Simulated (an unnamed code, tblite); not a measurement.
Spin states of Mn(S2CMe)3 (C₆H₉MnS₆), formally d⁴, each relaxed with PBE-D4/def2-SVP in the unnamed code. Electronic energies in the gas phase.

The xTB rows come from tblite. LC-ωPBE has ω = 0.4 bohr⁻¹.

Triplet geometry:

```xyz
22

Mn    0.056    0.055    0.006
S     0.388   -0.698    2.195
C     0.903    0.889    2.509
C     1.325    1.356    3.869
S     0.902    1.929    1.151
H     1.011    2.405    4.042
H     0.912    0.704    4.663
H     2.435    1.326    3.940
S    -1.078   -1.867   -0.632
C    -2.499   -0.998   -0.271
C    -3.874   -1.579   -0.379
S    -2.189    0.589    0.272
H    -4.614   -0.796   -0.637
H    -3.903   -2.381   -1.142
H    -4.182   -2.025    0.593
S     2.152   -0.611   -0.814
C     1.665    0.211   -2.236
C     2.455    0.147   -3.504
S     0.165    0.997   -2.121
H     2.208    1.000   -4.166
H     3.542    0.138   -3.288
H     2.219   -0.791   -4.052
```

Quintet geometry:

```xyz
22

Mn    0.077   -0.009   -0.061
S     1.831    1.060    1.535
C     1.555   -0.395    2.349
C     2.215   -0.686    3.668
S     0.461   -1.552    1.703
H     2.356   -1.775    3.820
H     3.186   -0.160    3.747
H     1.564   -0.316    4.489
S     0.157    1.523   -1.892
C     1.299    0.424   -2.522
C     1.979    0.672   -3.832
S     1.664   -0.950   -1.578
H     2.192   -0.283   -4.352
H     1.368    1.331   -4.479
H     2.953    1.176   -3.650
S    -1.794    1.010    0.990
C    -2.774   -0.081    0.092
C    -4.269    0.024    0.217
S    -2.061   -1.211   -0.941
H    -4.750   -0.946   -0.009
H    -4.567    0.374    1.225
H    -4.644    0.768   -0.519
```

Run but left out: HF/STO-3G, HF/def2-SVP, MP2/def2-SVP (triplet: ⟨S²⟩ 2.38 to 2.76, where a pure state has 2.00).

Only these spin states were relaxed.

```
              level  quintet − triplet (kcal/mol)  lowest of these                                                                           remarks
           GFN1-xTB                          38.9          triplet                                                                                 –
           GFN2-xTB                          27.7          triplet                                                                                 –
   PBE-D4/def2-TZVP                           7.1          triplet                                                                                 –
r2SCAN-D4/def2-TZVP                          -4.5          quintet  spin-contaminated (⟨S²⟩ 2.12) (triplet), spin-contaminated (⟨S²⟩ 6.13) (quintet)
  PBE0-D4/def2-TZVP                         -11.3          quintet                                           spin-contaminated (⟨S²⟩ 6.18) (quintet)
  LC-ωPBE/def2-TZVP                          -6.4          quintet                                           spin-contaminated (⟨S²⟩ 6.14) (quintet)
```

```csv
state,donor atoms,mean metal–ligand distance (Å),range (Å),Mulliken spin on the metal (PBE0)
triplet,6,2.335,2.32–2.35,2.37
quintet,6,2.456,2.37–2.61,4.24
```

⟨S²⟩ at PBE0-D4/def2-TZVP: triplet 2.09 (pure 2.00), quintet 6.18 (pure 6.00).

Change of the quintet − triplet gap on mixing in exact exchange, in kcal/mol: PBE to PBE0 (25 % exact exchange) -18.4.

The xTB methods have no term that favours high spin, so they put low spin too low.

Wall-clock times with 22 atoms in the input: PBE-D4/def2-TZVP single point in the unnamed code (2 runs), 18 to 42 s each on 8 threads; LC-wPBE/def2-TZVP single point in the unnamed code (2 runs), 44 to 84 s each on 8 threads; r2SCAN-D4/def2-TZVP single point in the unnamed code (2 runs), 35 s to 1.7 min each on 8 threads; PBE-D4/def2-SVP relaxation in the unnamed code (2 runs), 39 s to 2 min each on 8 threads; PBE0-D4/def2-TZVP single point in the unnamed code (2 runs), 74 s to 4.8 min each on 8 threads. They ran on Arm Neoverse V2. The times give a sense of scale, and aren't a controlled comparison. The hosts were shared, so the times are rough. The unnamed code was a development build.
